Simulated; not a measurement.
Sr II, 37 electrons, occupied as [Kr] 5s1.

Calculated with a radial shooting solver on a logarithmic mesh with Libxc functionals: scalar-relativistic Kohn-Sham, XLYP, spin-polarised, spherical densities, point nucleus; open shells are filled with parallel spins first (spin-orbit coupling, left out, can overturn this in heavy ions).

Energy parts (hartree):
| part | energy |
|---|---|
| total | -3180.15012 |
| kinetic | 3261.38466 |
| electron-nucleus | -7649.35786 |
| Hartree | 1313.47744 |
| exchange-correlation | -105.65436 |

Orbitals (lengths in bohr, moments of r in powers of bohr; r(max) is where P^2 peaks):
\begin{tabular}{lrrrrr}
orbital & occ. & eigenvalue (hartree) & <1/r> & r(max) & <r^2> \\ \hline
1s up & 1 & -586.1187 & 39.00 & 0.02553 & 0.002066 \\
1s down & 1 & -586.1181 & 39.00 & 0.02553 & 0.002066 \\
2s up & 1 & -79.56153 & 8.703 & 0.1451 & 0.03507 \\
2s down & 1 & -79.56110 & 8.703 & 0.1451 & 0.03507 \\
2p up & 3 & -70.72841 & 8.498 & 0.1160 & 0.02765 \\
2p down & 3 & -70.72798 & 8.498 & 0.1160 & 0.02765 \\
3s up & 1 & -12.48879 & 2.917 & 0.4357 & 0.2781 \\
3s down & 1 & -12.48803 & 2.917 & 0.4357 & 0.2781 \\
3p up & 3 & -9.63955 & 2.762 & 0.4306 & 0.2903 \\
3p down & 3 & -9.63874 & 2.762 & 0.4306 & 0.2903 \\
3d up & 5 & -4.93364 & 2.507 & 0.3763 & 0.3030 \\
3d down & 5 & -4.93275 & 2.508 & 0.3763 & 0.3029 \\
4s up & 1 & -1.72892 & 0.9932 & 1.188 & 2.087 \\
4s down & 1 & -1.72604 & 0.9936 & 1.188 & 2.084 \\
4p up & 3 & -1.06264 & 0.8498 & 1.323 & 2.827 \\
4p down & 3 & -1.05898 & 0.8512 & 1.323 & 2.813 \\
5s up & 1 & -0.31699 & 0.3314 & 3.404 & 16.70 \\
4d up & 0 & -0.25258 & 0.4691 & 2.058 & 9.874 \\
4d down & 0 & -0.24195 & 0.4798 & 2.023 & 9.324 \\
5p up & 0 & -0.20574 & 0.2649 & 4.201 & 26.15 \\
\end{tabular}

The highest occupied level is 5s up at -8.626 eV. For comparison, the ionisation energy in NIST's Atomic Spectra Database is 11.030 eV (measured). In exact Kohn-Sham theory the highest level is minus the ionisation energy, but local and semilocal functionals leave it too shallow, through self-interaction and a potential that decays too fast; potentials with the right tail come closer. The density falls to 0.001 e/bohr^3 at r = 4.46 bohr.

Cost: the run behind this took 0.22 s on one thread (processor not recorded).
